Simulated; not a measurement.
**Nudged elastic band run: BH₄NSiTe**

Input file:

```yaml
crystal:
  periodic: [false, false, false]
  atoms:
    - { symbol: Te, position_ang: [-0.484017, 2.620989, -0.652588] }
    - { symbol: B, position_ang: [0.007088, 0.606346, -0.112859] }
    - { symbol: "N", position_ang: [1.096703, -0.053095, 0.430226] }
    - { symbol: Si, position_ang: [-0.128619, -1.307073, 0.161326] }
    - { symbol: H, position_ang: [-2.002682, 2.205044, -1.185718] }
    - { symbol: H, position_ang: [2.029798, 0.165972, 0.760493] }
    - { symbol: H, position_ang: [-0.656401, -1.955404, 1.397359] }
    - { symbol: H, position_ang: [0.23043, -2.339879, -0.85404] }
basis:
  gaussian: { orbitals: def2-SVP }
hamiltonian:
  xc: pbe0
neb:
  order_check: false
  images: 5
  f_tol: 0.03
  max_iterations: 60
  final_atoms:
    - { symbol: Te, position_ang: [-1.6437091, 1.47060761, -0.81266135] }
    - { symbol: B, position_ang: [-0.58280564, -0.21332564, 0.02984507] }
    - { symbol: "N", position_ang: [0.89773674, -0.59821063, -0.09495675] }
    - { symbol: Si, position_ang: [-0.3207823, -1.96810255, 0.70858773] }
    - { symbol: H, position_ang: [-0.39340985, 2.56376845, -0.61533875] }
    - { symbol: H, position_ang: [1.62362095, -0.09754615, 0.41627128] }
    - { symbol: H, position_ang: [-0.70613886, -0.41930314, 1.35332866] }
    - { symbol: H, position_ang: [1.21778806, -0.79498796, -1.0408769] }
  initial_path:
    images:
      - { positions_ang: [[-0.484017, 2.620989, -0.652588], [0.007088, 0.606346, -0.112859], [1.096703, -0.053095, 0.430226], [-0.128619, -1.307073, 0.161326], [-2.002682, 2.205044, -1.185718], [2.029798, 0.165972, 0.760493], [-0.656401, -1.955404, 1.397359], [0.23043, -2.339879, -0.85404]] }
      - { positions_ang: [[-0.64840093, 2.56066394, -0.46737381], [-0.0348229, 0.56197674, -0.08238465], [1.08426272, -0.18745645, 0.23399761], [-0.13140107, -1.36539997, 0.22680633], [-1.8241504, 2.20842063, -1.38346266], [1.92118325, 0.02534959, 0.73200209], [-0.54585567, -1.85895855, 1.53985104], [0.27148499, -2.00169593, -0.85523695]] }
      - { positions_ang: [[-0.81278486, 2.50033889, -0.28215962], [-0.07673379, 0.51760747, -0.05191031], [1.07182243, -0.3218179, 0.03776922], [-0.13418313, -1.42372694, 0.29228665], [-1.64561879, 2.21179726, -1.58120732], [1.8125685, -0.11527282, 0.70351119], [-0.43531034, -1.76251311, 1.68234308], [0.31253999, -1.66351286, -0.8564339]] }
      - { positions_ang: [[-0.97716878, 2.44001383, -0.09694542], [-0.11864469, 0.47323821, -0.02143596], [1.05938215, -0.45617935, -0.15845916], [-0.1369652, -1.48205391, 0.35776698], [-1.46708719, 2.21517389, -1.77895197], [1.70395375, -0.25589523, 0.67502028], [-0.32476501, -1.66606766, 1.82483512], [0.35359498, -1.32532979, -0.85763085]] }
      - { positions_ang: [[-1.19934889, 2.11687843, -0.3355174], [-0.27336501, 0.2443836, -0.00434228], [1.00550035, -0.50352311, -0.13729169], [-0.19823757, -1.64407012, 0.47470723], [-1.10919474, 2.33137208, -1.3910809], [1.67717615, -0.2031122, 0.58877061], [-0.45188963, -1.25047949, 1.6676663], [0.64165934, -1.14854918, -0.91871286]] }
      - { positions_ang: [[-1.42152899, 1.79374302, -0.57408938], [-0.42808532, 0.01552898, 0.01275139], [0.95161855, -0.55086687, -0.11612422], [-0.25950993, -1.80608633, 0.59164748], [-0.7513023, 2.44757027, -1.00320982], [1.65039855, -0.15032918, 0.50252095], [-0.57901425, -0.83489131, 1.51049748], [0.9297237, -0.97176857, -0.97979488]] }
      - { positions_ang: [[-1.6437091, 1.47060761, -0.81266135], [-0.58280564, -0.21332564, 0.02984507], [0.89773674, -0.59821063, -0.09495675], [-0.3207823, -1.96810255, 0.70858773], [-0.39340985, 2.56376845, -0.61533875], [1.62362095, -0.09754615, 0.41627128], [-0.70613886, -0.41930314, 1.35332866], [1.21778806, -0.79498796, -1.0408769]] }
```

Run as:

```bash
$ dft run input.yaml --threads 2 --pin off --max-ram 3072MiB --backend cpu --events-out ev --progress --plain --runs-dir out
```

Output, in part (warnings, iteration lines, the closing report on the highest movable image, with atoms numbered from 0):

```
NEB end point (image 0): max|allowed force component| = 1.772e-2 eV/Å (the criterion of neb.relax_end_points is 1.000e-2)
NEB end point (image 6): max|allowed force component| = 5.710e-3 eV/Å (the criterion of neb.relax_end_points is 1.000e-2)
NEB iter   1: max|band force component| = 3.752e1 eV/Å  barrier→ = 13.0538 eV  barrier← = 12.0367 eV  Δτ_max = 0.2000 Å  (201 SCF iters)
NEB iter   2: max|band force component| = 8.600e0 eV/Å  barrier→ = 4.9453 eV  barrier← = 3.9282 eV  Δτ_max = 0.1979 Å  (169 SCF iters)
NEB iter   3: max|band force component| = 4.961e0 eV/Å  barrier→ = 3.9100 eV  barrier← = 2.8929 eV  Δτ_max = 0.2000 Å  (156 SCF iters)
NEB iter   4: max|band force component| = 2.652e0 eV/Å  barrier→ = 3.4069 eV  barrier← = 2.3899 eV  Δτ_max = 0.2000 Å  (158 SCF iters)
NEB iter   5: max|band force component| = 8.828e-1 eV/Å  barrier→ = 2.8810 eV  barrier← = 1.8640 eV  Δτ_max = 0.1967 Å  (158 SCF iters)
NEB iter   6: max|band force component| = 9.232e-1 eV/Å  barrier→ = 2.4243 eV  barrier← = 1.4072 eV  Δτ_max = 0.0998 Å  (160 SCF iters)
NEB iter   7: max|band force component| = 8.608e-1 eV/Å  barrier→ = 2.1326 eV  barrier← = 1.1155 eV  Δτ_max = 0.1001 Å  (158 SCF iters)
NEB iter   8: max|band force component| = 9.145e-1 eV/Å  barrier→ = 1.8337 eV  barrier← = 0.8167 eV  Δτ_max = 0.0499 Å  (158 SCF iters)
NEB iter   9: max|band force component| = 9.682e-1 eV/Å  barrier→ = 1.6490 eV  barrier← = 0.6319 eV  Δτ_max = 0.0509 Å  (147 SCF iters)
NEB iter  10: max|band force component| = 6.369e-1 eV/Å  barrier→ = 1.6207 eV  barrier← = 0.6036 eV  Δτ_max = 0.1020 Å  (159 SCF iters)
NEB iter  11: max|band force component| = 5.038e-1 eV/Å  barrier→ = 1.5894 eV  barrier← = 0.5723 eV  Δτ_max = 0.0999 Å  (157 SCF iters)
NEB iter  12: max|band force component| = 5.430e-1 eV/Å  barrier→ = 1.5906 eV  barrier← = 0.5735 eV  Δτ_max = 0.0506 Å  (155 SCF iters)
NEB iter  13: max|band force component| = 5.703e-1 eV/Å  barrier→ = 1.5771 eV  barrier← = 0.5601 eV  CI = image 4  Δτ_max = 0.0500 Å  (160 SCF iters)
NEB iter  14: max|band force component| = 6.536e-1 eV/Å  barrier→ = 1.5787 eV  barrier← = 0.5616 eV  CI = image 4  Δτ_max = 0.1004 Å  (150 SCF iters)
NEB iter  15: max|band force component| = 1.020e0 eV/Å  barrier→ = 1.6497 eV  barrier← = 0.6327 eV  CI = image 4  Δτ_max = 0.1979 Å  (156 SCF iters)
NEB iter  16: max|band force component| = 1.248e0 eV/Å  barrier→ = 1.9862 eV  barrier← = 0.9691 eV  CI = image 4  Δτ_max = 0.1924 Å  (151 SCF iters)
NEB iter  17: max|band force component| = 1.606e0 eV/Å  barrier→ = 2.0489 eV  barrier← = 1.0318 eV  CI = image 4  Δτ_max = 0.1979 Å  (155 SCF iters)
NEB iter  18: max|band force component| = 1.575e0 eV/Å  barrier→ = 2.2702 eV  barrier← = 1.2532 eV  CI = image 4  Δτ_max = 0.2000 Å  (155 SCF iters)
NEB iter  19: max|band force component| = 7.580e-1 eV/Å  barrier→ = 2.4238 eV  barrier← = 1.4067 eV  CI = image 4  Δτ_max = 0.1940 Å  (148 SCF iters)
NEB iter  20: max|band force component| = 7.434e-1 eV/Å  barrier→ = 2.3661 eV  barrier← = 1.3490 eV  CI = image 4  Δτ_max = 0.0871 Å  (155 SCF iters)
NEB iter  21: max|band force component| = 5.325e-1 eV/Å  barrier→ = 2.3246 eV  barrier← = 1.3076 eV  CI = image 4  Δτ_max = 0.0546 Å  (146 SCF iters)
NEB iter  22: max|band force component| = 1.944e-1 eV/Å  barrier→ = 2.3234 eV  barrier← = 1.3063 eV  CI = image 4  Δτ_max = 0.1709 Å  (146 SCF iters)
NEB iter  23: max|band force component| = 1.549e0 eV/Å  barrier→ = 2.3179 eV  barrier← = 1.3008 eV  CI = image 4  Δτ_max = 0.0847 Å  (140 SCF iters)
NEB iter  24: max|band force component| = 1.454e-1 eV/Å  barrier→ = 2.3139 eV  barrier← = 1.2969 eV  CI = image 4  Δτ_max = 0.0752 Å  (154 SCF iters)
NEB iter  25: max|band force component| = 1.671e-1 eV/Å  barrier→ = 2.3134 eV  barrier← = 1.2963 eV  CI = image 4  Δτ_max = 0.0332 Å  (137 SCF iters)
NEB iter  26: max|band force component| = 8.478e-2 eV/Å  barrier→ = 2.3121 eV  barrier← = 1.2951 eV  CI = image 4  Δτ_max = 0.0167 Å  (132 SCF iters)
NEB iter  27: max|band force component| = 4.458e-2 eV/Å  barrier→ = 2.3118 eV  barrier← = 1.2947 eV  CI = image 4  Δτ_max = 0.0092 Å  (120 SCF iters)
NEB iter  28: max|band force component| = 4.523e-2 eV/Å  barrier→ = 2.3113 eV  barrier← = 1.2942 eV  CI = image 4  Δτ_max = 0.0070 Å  (120 SCF iters)
NEB iter  29: max|band force component| = 1.807e-2 eV/Å  barrier→ = 2.3111 eV  barrier← = 1.2940 eV  CI = image 4  Δτ_max = 0.0000 Å  (255 SCF iters)
Total energy: -17390.32320786 eV, -639.0825903044 hartree
Atom 0 at    -1.713450     1.848398    -0.456532 Å, force    -0.003151    -0.005196     0.000488 eV/Å
Atom 1 at    -0.501735     0.110192    -0.301386 Å, force     0.011962     0.010832     0.007608 eV/Å
Atom 2 at     0.795878    -0.269158    -0.414011 Å, force    -0.001127    -0.018549    -0.014371 eV/Å
Atom 3 at    -0.442746    -1.713093     0.552994 Å, force    -0.018438     0.008180     0.001552 eV/Å
Atom 4 at    -0.485353     2.847285    -0.987643 Å, force     0.001636    -0.001443    -0.000162 eV/Å
Atom 5 at     1.709417     0.145162    -0.263572 Å, force    -0.006732     0.017547     0.007945 eV/Å
Atom 6 at    -0.234660    -1.333559     2.017871 Å, force     0.003288    -0.000509     0.001325 eV/Å
Atom 7 at     0.964948    -1.692325    -0.203521 Å, force     0.012563    -0.010862    -0.004385 eV/Å
Dipole moment:     0.317422     0.215019     0.031659 e Å
```

The forces met the threshold. The profile has 2 maxima (images 1, 4) with wells between them (image 3): this band takes more than one step, which may be the mechanism or a detour left from its start path. Neighbouring images differ by up to 2.2 eV, so the band resolves the path poorly. A vibrational analysis at the climbing image gives one clearly imaginary mode, 1350i cm⁻¹: a first-order saddle point. The orbitals stay closed-shell, which can raise the energy where a bond breaks towards radicals; this wasn't checked here.

Final band (atoms are numbered from 1 in the order of the input):

| image | path coordinate (Å) | energy (kcal/mol) | Si4–H8 (Å) | N3–H8 (Å) |
| --- | --- | --- | --- | --- |
| 0 | 0.00 | 0.0 | 1.49 | 2.76 |
| 1 | 1.27 | 5.5 | 1.49 | 2.77 |
| 2 | 2.54 | 3.9 | 1.49 | 2.75 |
| 3 | 3.81 | 3.3 | 1.47 | 2.57 |
| 4 | 5.08 | 53.3 | 1.60 | 1.45 |
| 5 | 6.29 | 30.6 | 2.46 | 1.02 |
| 6 | 7.51 | 23.5 | 2.61 | 1.02 |

Time of the run: 2.7 min on 2 threads of AMD EPYC 9R45 96-Core Processor (Zen 5) (shared host), peak memory 0.23 GiB.
